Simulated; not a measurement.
Correlation energies from several functionals, in hartree. Species: No+ [Rn] 5f14 7s1; Mc [Rn] 5f14 6d10 7s2 7p3. Method: non-relativistic Kohn-Sham, PBE, spin-polarised, spherical densities, point nucleus; computed with a radial shooting solver on a logarithmic mesh with Libxc functionals. Every spin shell is full or empty, so the densities are truly spherical. Functionals are evaluated on that one density, not self-consistently.

functional      No+       Mc
PW92        -10.936  -12.518
Chachiyo    -10.826  -12.395
PBE         -6.5924  -7.6186
PBEsol      -7.3349  -8.4608
LYP         -5.6243  -6.3906
P86         -7.3738  -8.5161
PW91        -7.0492  -8.1368
AM05        -10.361  -11.885
OP (B88)    -5.5457  -6.3060
TPSS        -6.5871  -7.6107
r2SCAN      -6.6668  -7.6711
Tao-Mo      -6.4748  -7.4853

Timing: two timed runs behind this needed 0.25 s of wall time each, on one thread (processor not recorded).
